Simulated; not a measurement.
MoO2(NMe2)2 (C₄H₁₂MoN₂O₂). Charge 0, multiplicity 1. Geometry PBE-D4/def2-SVP; atoms count from 1.

Cartesian coordinates in Å:
```
Mo -0.841 -0.248 -1.005
O -1.358 0.996 -2.066
O -1.450 -1.826 -1.289
N -1.368 0.265 0.804
C -1.584 -0.701 1.868
C -1.484 1.652 1.226
H -0.803 -0.620 2.662
H -1.567 -1.733 1.468
H -2.573 -0.535 2.355
H -1.395 2.333 0.358
H -2.473 1.835 1.708
H -0.696 1.924 1.967
N 1.107 -0.342 -1.116
C 1.856 -1.542 -0.781
C 1.935 0.805 -1.448
H 2.560 -1.809 -1.604
H 1.173 -2.399 -0.623
H 2.463 -1.402 0.145
H 1.310 1.658 -1.776
H 2.548 1.135 -0.576
H 2.640 0.555 -2.276
```

In the def2 sets Mo takes a core potential; there is no spin–orbit coupling.

Q: Estimate the Mulliken populations from the PBE0/def2-TZVP orbitals of the program.

A: 
| atom | charge (e) | d electrons |
| --- | --- | --- |
| Mo1 | 1.37 | 3.73 |
| O2 | -0.58 | – |
| O3 | -0.58 | – |
| N4 | -0.37 | – |
| C5 | -0.28 | – |
| C6 | -0.28 | – |
| H7 | 0.13 | – |
| H8 | 0.16 | – |
| H9 | 0.13 | – |
| H10 | 0.16 | – |
| H11 | 0.13 | – |
| H12 | 0.13 | – |
| N13 | -0.37 | – |
| C14 | -0.28 | – |
| C15 | -0.28 | – |
| H16 | 0.13 | – |
| H17 | 0.16 | – |
| H18 | 0.13 | – |
| H19 | 0.16 | – |
| H20 | 0.13 | – |
| H21 | 0.13 | – |
Mulliken values depend strongly on the basis.

Q: And the Mayer bond orders between heavy atoms (over 0.3)?

A: Mo1–O2 1.91 (1.72 Å); Mo1–O3 1.91 (1.72 Å); Mo1–N4 1.05 (1.95 Å); Mo1–N13 1.05 (1.95 Å); N4–C5 0.95 (1.45 Å); N4–C6 0.95 (1.45 Å); N13–C14 0.95 (1.45 Å); N13–C15 0.95 (1.45 Å).
